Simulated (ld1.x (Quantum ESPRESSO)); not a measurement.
# W: PAW pseudisation with PBE, scalar-relativistic reference atom.

ld1.x (Quantum ESPRESSO) 7.5 input, shortened:

```
&input
   title='W', zed=74., rel=1, dft='PBE', iswitch=3,
   config='[Xe] 4f14 5d4 6s2 6p0'
 /
 &inputp
   pseudotype=3, lpaw=.true., tm=.true., lloc=-1, rcloc=2.15,
   nlcc=.true., rcore=1.35,
   which_augfun='BESSEL', rmatch_augfun=1.80
 /
6
6S  1  0   2.00   0.00  1.85  2.25  0.0
6S  1  0   0.00   4.95  1.85  2.25  0.0
5P  2  1   6.00   0.00  1.65  2.20  0.0
6P  3  1   0.00   0.00  1.65  2.20  0.0
5D  3  2   4.00   0.00  2.05  2.60  0.0
5D  3  2   0.00   0.05  2.05  2.60  0.0
 &test
   configts(1)='5p6 5d4 6s2 6p0'
 /
```

(1) Does the generator finish with these settings?

## Answers

(1) No. ld1.x (Quantum ESPRESSO) 7.5 stopped with "run_pseudo: Errors in PS-KS equation": the pseudo-atom solver did not find the valence states with the expected number of nodes, which is the usual sign of a ghost state. Before that it printed "Warning: n=1, l=0 expected 0 nodes, found 1".

Run time: the calculation behind this lasted 2.2 s of wall time on one thread (processor not recorded).
